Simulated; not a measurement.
Correlation energies from several functionals, in hartree. Species: Re+ [Xe] 4f14 5d5 6s1; Si4+ [Ne]. Calculated with a radial shooting solver on a logarithmic mesh with Libxc functionals: non-relativistic Kohn-Sham, exchange-only PBE, spin-polarised, spherical densities, point nucleus. Every spin shell is full or empty, so the densities are truly spherical. Functionals are evaluated on that one density, not self-consistently.

functional      Re+      Si4+
PW92        -7.6066  -0.87655
PZ          -7.6060  -0.87389
Wigner      -3.8530  -0.53527
PBE         -4.4425  -0.38934
LYP         -3.9409  -0.42904
P86         -4.9915  -0.44371
PW91        -4.7726  -0.43310
AM05        -7.1633  -0.79140
TPSS        -4.4347  -0.39276
revTPSS     -4.4718  -0.40158
SCAN        -4.4927  -0.37837
r2SCAN      -4.5091  -0.38193
Tao-Mo      -4.3374  -0.35319

Time and hardware: of two timed runs behind this, the shorter needed 0.14 s of wall time and the longer 0.41 s, on one thread (processor not recorded).
